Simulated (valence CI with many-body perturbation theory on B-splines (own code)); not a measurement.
# Questions on Lr⁷²⁺

Level of theory: configuration interaction combined with many-body perturbation theory (CI+MBPT): three valence electrons over a frozen Dirac-Fock core [Ar] 3d10, a basis of 11 s, 11 p, 9 d, 7 f, 5 g, 2 h, 1 i functions for each j, with the one-electron correlation potential Σ1 (screened to all orders), the two-electron term Σ2, the three-electron term Σ3, Breit, model QED; selected single and double excitations, second order for the rest (own B-spline code, finite nucleus).

The last digits are not significant, and no measured levels were compared; by estimate large intervals hold to a few tenths of a per cent, small ones and those within an open d or f shell to about a per cent.

Levels are named by their leading jj configuration (3d3/2^4 stands for four electrons in 3d with j = 3/2), which in mixed levels can hold well under half, so a name can repeat and another be missing.

Rates and lifetimes use the calculated energies. Strong lines usually hold to 10 to 20 %, long lifetimes can be off by a factor of two.

Q: What is the ground level?

A: (4s^2 4p1/2) J=1/2, composition 100 % 4s2 4p 2P°, g = 0.648.

Q: Among levels below 1959.3 eV, which E1 lines absorb most strongly from the ground level?

A: to (4s^2 4d3/2) J=3/2 at 1.436 nm, f = 1.13; to (4s 4p1/2 4p3/2) J=3/2 at 1.582 nm, f = 0.588; to (4s 4p1/2 4p3/2) J=1/2 at 1.577 nm, f = 0.512.

Q: How well does LS coupling describe the low levels?

A: Among the lowest 20 levels the leading LS term, summed over configurations, holds 64 % on average. For single configurations the figures are 64 % in LS and 98 % in jj coupling. Terms mix most in the J = 3/2 level at 1048.2 eV, where the leading one holds 33 %.

Q: Where does the other parity begin?

A: At (4s 4p1/2^2) J=1/2, 182.9 eV.

Q: What is the ionisation energy?

A: 6027.5 eV; NIST lists 6030 ± 70 eV (theoretical).

The calculation behind this needed 1.9 min (wall time) on one thread of Arm Neoverse V1. The host was shared with other jobs.
